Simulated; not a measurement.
The numbers below are computed, except where a source is named.
The americium ion Am2+, configuration [Rn] 5f6 7p1 (not the ground configuration). Level of theory: scalar-relativistic Kohn-Sham, TASK exchange with Perdew-Wang LDA correlation, spin-polarised, spherical densities, finite nucleus; open shells are filled with parallel spins first (spin-orbit coupling, left out, can overturn this in heavy ions); meta-GGA in the generalised Kohn-Sham scheme; Fermi nuclear charge, rms radius 5.9048 fm (a radial shooting solver on a logarithmic mesh with Libxc functionals).

Normalised radial functions P(r) = r R(r), r in bohr:

```
   r/bohr * 6s up (the largest magnitude, 1.03, reaches the edge; | marks zero)
0.0008573                             | *
 0.001397                             | *
 0.002257                             |  *
 0.003677                             |   *
 0.005942                             |   *
 0.009602                             | *
  0.01564                            *|
  0.02528                         *   |
  0.04085                        *    |
  0.06655                             | *
   0.1076                             |       *
   0.1752                         *   |
   0.2831                     *       |
   0.4576                             |             *
   0.7454                            *|
    1.205  *                          |
    1.947              *              |
    3.172                           * |
    5.125                             *
     8.35                             *
    13.49                             *
```

6s up: eigenvalue -75.782 eV, 5 radial nodes at r = 0.0145, 0.0601, 0.155, 0.339, 0.734 bohr, <r> = 1.37 bohr, 90 % of the charge inside 1.94 bohr.

Cost: the calculation behind this took 0.48 s of wall time on one thread (processor not recorded).
